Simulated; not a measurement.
The polonium ion Po11+, 73 electrons, occupied as [Xe] 4f14 5d5 (the NIST ground configuration).

Method: scalar-relativistic Kohn-Sham, r2SCAN, spin-polarised, spherical densities, finite nucleus; open shells are filled with parallel spins first (spin-orbit coupling, left out, can overturn this in heavy ions); meta-GGA in the generalised Kohn-Sham scheme; Fermi nuclear charge, rms radius 5.5628 fm; computed with a radial shooting solver on a logarithmic mesh with Libxc functionals.

Energy parts (eV):
total: -602809.78
kinetic: 685845.86
electron-nucleus: -1494574.39
Hartree: 216717.44
exchange-correlation: -10798.69

Orbitals (lengths in bohr, moments of r in powers of bohr; <r^-3> diverges for s and p1/2; r(max) is where P^2 peaks; r(90%) holds 90 % of the orbital's charge):
1s up: occ. 1; eigenvalue (eV) -93513.77; <r> 0.01554; r(max) 0.009479; r(90%) 0.0285
1s down: occ. 1; eigenvalue (eV) -93513.79; <r> 0.01554; r(max) 0.009479; r(90%) 0.0285
2s up: occ. 1; eigenvalue (eV) -17066.01; <r> 0.06537; r(max) 0.05523; r(90%) 0.102
2s down: occ. 1; eigenvalue (eV) -17064.78; <r> 0.06537; r(max) 0.05523; r(90%) 0.102
2p up: occ. 3; eigenvalue (eV) -14586.95; <r> 0.05968; <r^-3> 32580; r(max) 0.04622; r(90%) 0.0975
2p down: occ. 3; eigenvalue (eV) -14585.96; <r> 0.05967; <r^-3> 32590; r(max) 0.04622; r(90%) 0.0974
3s up: occ. 1; eigenvalue (eV) -4296.428; <r> 0.1686; r(max) 0.1557; r(90%) 0.247
3s down: occ. 1; eigenvalue (eV) -4296.213; <r> 0.1686; r(max) 0.1557; r(90%) 0.247
3p up: occ. 3; eigenvalue (eV) -3587.735; <r> 0.1709; <r^-3> 7651; r(max) 0.1563; r(90%) 0.256
3p down: occ. 3; eigenvalue (eV) -3587.425; <r> 0.1709; <r^-3> 7650; r(max) 0.1563; r(90%) 0.256
3d up: occ. 5; eigenvalue (eV) -2884.865; <r> 0.1551; <r^-3> 911.4; r(max) 0.1276; r(90%) 0.240
3d down: occ. 5; eigenvalue (eV) -2884.092; <r> 0.1551; <r^-3> 911.2; r(max) 0.1276; r(90%) 0.240
4s up: occ. 1; eigenvalue (eV) -1149.375; <r> 0.3696; r(max) 0.3493; r(90%) 0.529
4s down: occ. 1; eigenvalue (eV) -1148.433; <r> 0.3698; r(max) 0.3495; r(90%) 0.529
4p up: occ. 3; eigenvalue (eV) -915.9477; <r> 0.3945; <r^-3> 1910; r(max) 0.3691; r(90%) 0.571
4p down: occ. 3; eigenvalue (eV) -915.1499; <r> 0.3946; <r^-3> 1905; r(max) 0.3693; r(90%) 0.571
4d up: occ. 5; eigenvalue (eV) -651.1073; <r> 0.4132; <r^-3> 203.2; r(max) 0.3743; r(90%) 0.613
4d down: occ. 5; eigenvalue (eV) -650.1077; <r> 0.4131; <r^-3> 203.0; r(max) 0.3745; r(90%) 0.613
4f up: occ. 7; eigenvalue (eV) -360.8138; <r> 0.4263; <r^-3> 42.44; r(max) 0.3347; r(90%) 0.671
4f down: occ. 7; eigenvalue (eV) -359.5216; <r> 0.4248; <r^-3> 42.60; r(max) 0.3347; r(90%) 0.667
5s up: occ. 1; eigenvalue (eV) -355.8222; <r> 0.7954; r(max) 0.7494; r(90%) 1.12
5s down: occ. 1; eigenvalue (eV) -350.1087; <r> 0.7899; r(max) 0.7448; r(90%) 1.11
5p up: occ. 3; eigenvalue (eV) -286.5592; <r> 0.8837; <r^-3> 407.6; r(max) 0.8268; r(90%) 1.25
5p down: occ. 3; eigenvalue (eV) -279.6877; <r> 0.8777; <r^-3> 419.2; r(max) 0.8211; r(90%) 1.25
5d up: occ. 5; eigenvalue (eV) -204.3412; <r> 1.026; <r^-3> 36.89; r(max) 0.9439; r(90%) 1.47
5d down: occ. 0; eigenvalue (eV) -196.3961; <r> 1.021; <r^-3> 37.87; r(max) 0.9359; r(90%) 1.47

The highest occupied level is 5d up at -204.34 eV. Summed over all electrons, <r^2> = 19.44 bohr^2, which gives a Langevin (diamagnetic) susceptibility term of -15.4 x 10^-6 cm^3/mol. The density falls to 0.001 e/bohr^3 at r = 2.26 bohr. The electron density at the nucleus is 3.486e+06 e/bohr^3 (large components only).

Time and hardware: the calculation behind this took 0.25 s on one thread (processor not recorded).
